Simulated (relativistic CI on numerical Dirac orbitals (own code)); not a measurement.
## Calculated levels, Ts73+

Calculated at this level of theory: Dirac-Coulomb-Breit CI, KLI orbitals optimised for each configuration, a model potential for QED, unscaled Slater integrals (own radial code, finite nucleus).

CI space (outside the closed core [Ar] 3d10): 4s2.4p6.4d8, 4s2.4p6.4d7.4f, 4s2.4p5.4d9, 4s2.4p5.4d8.4f, 4s.4p6.4d9, 4s.4p6.4d8.4f, 4s2.4p6.4d7.5s, 4s2.4p6.4d6.4f.5s, 4s2.4p6.4d7.5p, 4s2.4p5.4d8.5s, 4s2.4p6.4d6.5s.5p, 4s2.4p6.4d7.5f, 4p6.4d9.4f, 4s2.4p6.4d7.6p, 4s.4p6.4d8.5p, 4p6.4d9.5p, 4p6.4d10, 4p5.4d10.4f, 4p6.4d9.5s, 4p5.4d10.5s, 4p5.4d9.4f.5s. Double excitations out of closed p, d and f shells are left out; levels of such configurations are missing from the list, as are those of other unlisted configurations, and high levels can miss mixing partners.

The lowest level is 4s2.4p6.4d8 3F_4, with 82 % of that term; Hund's rules for 4s2.4p6.4d8 give 3F with J = 4, in agreement.

| No. | Configuration | Term | J | E (eV) | % | Next component (%) | jj configuration (%) |
| --- | --- | --- | --- | --- | --- | --- | --- |
| 1 | 4s2.4p6.4d8 | 3F | 4 | 0.000 | 82 | 18 1G | 4d5/2^4 (100) |
| 2 | 4s2.4p6.4d8 | 1D | 2 | 7.061 | 48 | 44 3P | 4d5/2^4 (100) |
| 3 | 4s2.4p6.4d8 | 1S | 0 | 24.515 | 56 | 43 3P | 4d5/2^4 (100) |
| 4 | 4s2.4p6.4d8 | 3F | 3 | 187.997 | 100 |  | 4d3/2^3 4d5/2^5 (100) |
| 5 | 4s2.4p6.4d8 | 3P | 2 | 195.596 | 50 | 27 3F | 4d3/2^3 4d5/2^5 (100) |
| 6 | 4s2.4p6.4d8 | 1G | 4 | 199.008 | 82 | 18 3F | 4d3/2^3 4d5/2^5 (100) |
| 7 | 4s2.4p6.4d8 | 3P | 1 | 199.165 | 100 |  | 4d3/2^3 4d5/2^5 (100) |
| 8 | 4s2.4p6.4d8 | 3F | 2 | 381.919 | 65 | 29 1D | 4d3/2^2 4d5/2^6 (100) |
| 9 | 4s2.4p6.4d7.4f | 3G° | 4 | 398.287 | 29 | 15 5F° | 4d5/2^3 4f5/2 (100) |
| 10 | 4s2.4p6.4d8 | 3P | 0 | 401.111 | 56 | 43 1S | 4d3/2^2 4d5/2^6 (100) |
| 11 | 4s2.4p6.4d7.4f | 3H° | 5 | 401.882 | 24 | 22 5G° | 4d5/2^3 4f5/2 (98) |
| 12 | 4s2.4p6.4d7.4f | 3F° | 3 | 403.533 | 23 | 18 5D° | 4d5/2^3 4f5/2 (99) |
| 13 | 4s2.4p6.4d7.4f | 3P° | 2 | 403.711 | 25 | 22 5P° | 4d5/2^3 4f5/2 (99) |
| 14 | 4s2.4p6.4d7.4f | 3H° | 6 | 405.343 | 26 | 23 3I° | 4d5/2^3 4f5/2 (99) |
| 15 | 4s2.4p6.4d7.4f | 3I° | 7 | 405.649 | 34 | 21 3K° | 4d5/2^3 4f5/2 (100) |
| 16 | 4s2.4p6.4d7.4f | 3F° | 2 | 405.716 | 44 | 24 3D° | 4d5/2^3 4f5/2 (99) |
| 17 | 4s2.4p6.4d7.4f | 3D° | 1 | 409.035 | 62 | 12 5D° | 4d5/2^3 4f5/2 (99) |
| 18 | 4s2.4p6.4d7.4f | 3G° | 4 | 410.834 | 31 | 22 1G° | 4d5/2^3 4f5/2 (99) |
| 19 | 4s2.4p6.4d7.4f | 3G° | 3 | 413.728 | 33 | 28 3F° | 4d5/2^3 4f5/2 (98) |
| 20 | 4s2.4p6.4d7.4f | 3P° | 0 | 417.662 | 65 | 28 5D° | 4d5/2^3 4f5/2 (100) |
| 21 | 4s2.4p6.4d7.4f | 3F° | 3 | 423.199 | 33 | 19 3G° | 4d5/2^3 4f5/2 (98) |
| 22 | 4s2.4p6.4d7.4f | 3H° | 5 | 423.736 | 27 | 23 1H° | 4d5/2^3 4f5/2 (99) |
| 23 | 4s2.4p6.4d7.4f | 3D° | 1 | 426.315 | 32 | 31 3P° | 4d5/2^3 4f5/2 (98) |
| 24 | 4s2.4p6.4d7.4f | 3G° | 4 | 427.686 | 28 | 23 3H° | 4d5/2^3 4f5/2 (99) |
| 25 | 4s2.4p6.4d7.4f | 3D° | 2 | 427.851 | 30 | 26 3F° | 4d5/2^3 4f5/2 (99) |
| 26 | 4s2.4p6.4d7.4f | 3H° | 6 | 460.831 | 47 | 29 5G° | 4d5/2^3 4f7/2 (99) |
| 27 | 4s2.4p6.4d7.4f | 5I° | 8 | 462.170 | 51 | 41 3K° | 4d5/2^3 4f7/2 (100) |
| 28 | 4s2.4p6.4d7.4f | 3I° | 7 | 465.673 | 45 | 40 5H° | 4d5/2^3 4f7/2 (100) |
| 29 | 4s2.4p6.4d7.4f | 3D° | 2 | 465.795 | 33 | 25 1D° | 4d5/2^3 4f7/2 (99) |
| 30 | 4s2.4p6.4d7.4f | 3D° | 3 | 470.317 | 32 | 21 3F° | 4d5/2^3 4f7/2 (96) |

Energies count from the lowest computed level; ° marks odd parity. Filled j subshells are mostly left out of the jj labels.

The mean weight of the leading LS term, summed over parents, in these 30 levels is 46 %, and that of the leading jj configuration (from the same eigenvectors) 99 %, so jj coupling describes them better and the LS labels are nominal.

At this charge energies of transitions that change n are usually good to better than 1 %, and those within a shell (Δn = 0) to a few per cent.

LS names give the leading component of a level, which can be under half, so a name can repeat, a term be missing and a line seem to break the LS rules.

Run time: the run behind this took 3.2 s (wall time) on one thread of Arm Neoverse V1. The host was shared, so the time is rough.
